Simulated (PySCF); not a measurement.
**Computed properties of SiF₂Cl₂, SMILES F[Si](F)(Cl)Cl**

SiF2Cl2, SMILES F[Si](Cl)(Cl)F. Coordinates come from a B3LYP-D3(BJ)/def2-SVP optimisation. The molecule has no rotatable bonds, so this is its only conformer. All values are computed for the isolated molecule unless a solvent is named; none is compared with measurement here.

**Structure.** The optimised structure has C2v symmetry. All 9 harmonic modes at B3LYP-D3(BJ)/def2-SVP (PySCF) are real, so it is a minimum. With heavy atoms numbered as in [F:1][Si:2]([F:3])([Cl:4])[Cl:5], the shortest bond between them is Si2–F3 at 1.601 Å and the longest Si2–Cl5 at 2.029 Å.

**Vibrations.** The strongest infrared lines (harmonic, unscaled, degenerate partners summed) lie at 662 cm⁻¹ (283 km/mol, Si 70 %, Cl 29 %), 910 cm⁻¹ (179 km/mol, F 57 %, Si 42 %), 991 cm⁻¹ (148 km/mol, F 51 %, Si 49 %). The softest mode is at 167 cm⁻¹ and the zero-point energy is 6.2 kcal/mol.

**Electronic structure.** r2SCAN/def2-TZVP (PySCF) places the frontier levels at -8.89 and -0.90 eV, a gap of 7.99 eV, and gives a dipole moment of 0.75 D and a mean polarisability of 43.7 bohr³.

**Excitations.** TDDFT-PBE0/def2-SVPD (PySCF) has S1 at 7.89 eV (157 nm, f = 0.0406, weak); the most intense of the 10 singlets computed lies at 8.46 eV (f = 0.0410, barely above S1). T1 (TDA) is at 7.36 eV. No vertical singlet excitation falls in the visible range (under 3.1 eV).

**NMR.** GIAO shifts at HF/pcSseg-1 (PySCF) (non-relativistic, atoms alike by connectivity averaged): ²⁹Si at -46.8 ppm against TMS; ¹⁹F at -90.9 ppm against CFCl3. Without spin–orbit terms, shifts of atoms bonded to Cl or Br come out too high.
